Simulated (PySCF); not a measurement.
## Eu(III) with different ligands

Computed with PySCF 2.14.0, PBE0, def2-SVP on the ligands, density fitting, scalar-relativistic core potentials, no spin-orbit coupling, vacuum. The metal has lcecp-1-SVP with ECP52. Each complex is relaxed within the symmetry of a template of the same shape. Distances are means of the shortest metal–ligand contacts, charges and spins Mulliken's; removal energies are rigid, with the ligand's formal charge and no counterpoise, so too large; for an anion taken off a cation in vacuum most of it is the attraction of opposite charges, and multiply charged cations can part far more cheaply with an electron moved from ligand to metal. lcecp potentials hold a fixed number of 4f electrons in the core, out of states, spins and gaps. Ligands: NCS thiocyanate bound by N.

| complex | point group | M–first ligand (Å) | charge on M (e) | removal of one first-named ligand (eV) | strongest infrared band, degenerate modes summed (cm⁻¹) | unstable modes (below −25 cm⁻¹) |
| --- | --- | --- | --- | --- | --- | --- |
| [Eu(BH4)2]+ | C2 | 2.173 | 1.06 | 13.64 | 2196 | 0 |
| [Eu(CH3)2]+ | C2 | 2.290 | 1.27 | 15.49 | 468 | 0 |
| [EuF2]+ | C2v | 1.960 | 1.66 | 17.50 | 650 | 0 |
| [EuI2]+ | C2v | 2.762 | 1.11 | 12.51 | 217 | 0 |
| [Eu(SH)2]+ | C2, nearly C2v | 2.509 | 1.11 | 14.30 | 386 | 0 |
| [Eu(OCH3)2]+ | C2v | 1.987 | 1.41 | 16.13 | – | 2 (soft) |

Q: A further member has point group C2v, M–first ligand (Å) 2.109, charge on M (e) 1.44, removal of one first-named ligand (eV) 12.84, strongest infrared band, degenerate modes summed (cm⁻¹) 2002, unstable modes (below −25 cm⁻¹) 0. Which complex is it?

A: [Eu(NCS)2]+. Other answers can fit too; this one was computed.

Members with unstable modes aren't minima as they stand: saddle points kept by symmetry or, where the modes are soft, flat surfaces and noise. Moved off a saddle point of the template and relaxed again: [Eu(CH3)2]+. One start shape was tried for each, so a minimum needn't be the lowest isomer.

Cost: 28 timed runs behind this (inputs of 3 to 11 atoms) needed 0.3 s to 4.8 min of wall time each (median 17 s), on 2 threads of various Arm Neoverse and Intel Xeon processors. The hosts were shared with other jobs, which can slow a run.
